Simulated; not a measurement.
All-electron atom: Pa4+ in [Rn] 6f1 (not the ground configuration). Method: scalar-relativistic Kohn-Sham, TASK exchange with Perdew-Wang LDA correlation, spin-polarised, spherical densities, finite nucleus; open shells are filled with parallel spins first (spin-orbit coupling, left out, can overturn this in heavy ions); meta-GGA in the generalised Kohn-Sham scheme; Fermi nuclear charge, rms radius 5.6995 fm; computed with a radial shooting solver on a logarithmic mesh with Libxc functionals.

Local quantities along the radius. ELF = 1/(1 + alpha^2) is the electron localisation function; alpha = (tau - tau_W)/tau_unif compares the Pauli kinetic energy density with that of the uniform gas (summed over spins); r v_xc is r times the local exchange-correlation potential of spin up (hartree bohr, multiplicative part alone); 4 pi r^2 rho is in e/bohr. tau is taken from the large components.

r (bohr),ELF,alpha,r v_xc,4 pi r^2 rho
0.001226,0.999,0.02328,-0.2845,27.11
0.001688,0.999,0.02800,-0.3046,40.20
0.002324,0.999,0.03570,-0.3332,57.68
0.003201,0.998,0.04910,-0.3645,79.12
0.004408,0.994,0.07451,-0.3931,102.1
0.00607,0.984,0.1280,-0.4343,121.7
0.008427,0.937,0.2591,-0.5831,130.9
0.0116,0.749,0.5787,-0.7349,126.1
0.01598,0.420,1.175,-0.6161,116.1
0.02201,0.355,1.348,-0.7462,121.9
0.03031,0.598,0.8205,-0.9248,153.0
0.04174,0.744,0.5867,-1.079,178.1
0.05748,0.558,0.8892,-1.159,159.7
0.07916,0.354,1.350,-1.177,141.4
0.109,0.633,0.7614,-1.457,167.6
0.1501,0.634,0.7599,-1.595,149.1
0.2067,0.301,1.522,-1.428,103.5
0.2847,0.656,0.7246,-1.813,121.7
0.3921,0.623,0.7774,-1.881,90.17
0.5399,0.319,1.460,-1.544,44.37
0.7435,0.647,0.7388,-1.708,34.67
1.024,0.438,1.133,-1.498,18.61
1.421,0.506,0.9871,-1.486,10.03
1.958,0.748,0.5810,-1.503,4.919
2.696,0.085,3.279,0.01814,1.009
3.712,0.020,7.080,-0.4906,0.3513
5.112,0.024,6.369,-0.6090,0.2322
7.04,0.004,16.80,-0.09520,0.03916
9.696,0.000,128.2,-0.1500,0.001348

On this mesh the ELF has minima near r = 0.019, 0.079, 0.21, 0.54, 1.2 bohr, which separate the shells, and maxima near 0.042 (0.74), 0.13 (0.71), 0.33 (0.72), 0.74 (0.65), 2.0 (0.75).

Run time: the calculation behind this needed 0.35 s (wall time) on one thread of Intel Xeon Platinum 8375C. The host was shared with other jobs.
